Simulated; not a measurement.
CH8AlBSn (`[BH2][SnH2][AlH][CH3]`). Charge 0, multiplicity 1. Sn: def2 effective core potential.

Cartesian coordinates in Å:
```
B 2.121 -0.190 -1.827
Sn 0.969 -1.307 -0.288
Al -0.346 0.439 1.250
C -2.176 0.978 0.838
H 1.612 0.114 -2.865
H 3.229 0.195 -1.600
H 1.991 -2.266 0.698
H -0.169 -2.372 -1.002
H 0.400 1.079 2.503
H -2.185 2.025 0.510
H -2.640 0.379 0.052
H -2.807 0.927 1.730
```

Question: List the harmonic frequencies (cm⁻¹, unscaled) at PBE0-D4/def2-TZVP. (An estimate is asked.)

Answer: Computed: 20, 31, 73, 108, 168, 259, 322, 359, 427, 431, 529, 551, 621, 650, 668, 718, 755, 878, 1147, 1213, 1432, 1440, 1892, 1899, 1906, 2584, 2683, 3030, 3102, 3138.

Question: Is this a minimum?

Answer: Yes, all 30 modes are real.

Question: Give the ideal-gas thermochemistry at 298.15 K and 1 bar (rigid rotor, harmonic oscillator; point group C1, symmetry number 1).

Answer: Zero-point energy 197.6 kJ/mol; H(298) − E = 225.3 kJ/mol; entropy 420.6 J/(mol·K), of which translation 173.4, rotation 117.1, vibration 130.1; G(298) − E = 99.9 kJ/mol. Modes under 100 cm⁻¹ are hindered rotations or soft bends, so the harmonic entropy is rough.

Question: And at 400, 500, 600, 800 and 1000 K?

Answer: 
```
T (K)  H − E (kJ/mol)  S (J/mol/K)  G − E (kJ/mol)
  400           240.7        464.7            54.8
  500           257.6        502.4             6.4
  600           276.0        536.0           -45.6
  800           316.3        593.8          -158.7
 1000           360.3        642.8          -282.5
```

Wall-clock times of runs on this molecule (12 atoms): PBE0-D4/def2-TZVP relaxation, 81 s; PBE0-D4/def2-TZVP vibrational analysis, 87 s. They ran on 4 threads of Intel Xeon Platinum 8581C. The hosts were shared, so the times are rough. The program was a development build.
